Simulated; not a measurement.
The gradient vanishes at this geometry of C2H7NSi (point group C1).

```xyz
11

Si    -0.3150    -0.5078    -0.4885
C      1.0039     0.2004     0.4132
N      2.3258     0.3758     0.0804
C     -2.0631    -0.0947     0.0463
H     -0.1028    -0.6475    -1.9552
H      0.7914     0.4542     1.4508
H      2.6101     0.0747    -0.8373
H      3.0160     0.1823     0.7889
H     -2.0731     0.1257     1.1162
H     -2.4573     0.7734    -0.4864
H     -2.7360    -0.9365    -0.1284
```
Charge 0, spin multiplicity 1.

### Question
Is this stationary point a minimum or a saddle point for PBE0/def2-TZVP, restricted as run? Give the evidence from the Hessian.

### Answer
Minimum. Vibrational wavenumbers (cm⁻¹): 106, 142, 170, 354, 371, 425 (the lowest ones). Another start of this set ends 138.4 kJ/mol lower at this level (C=C[SiH2]N; C1).
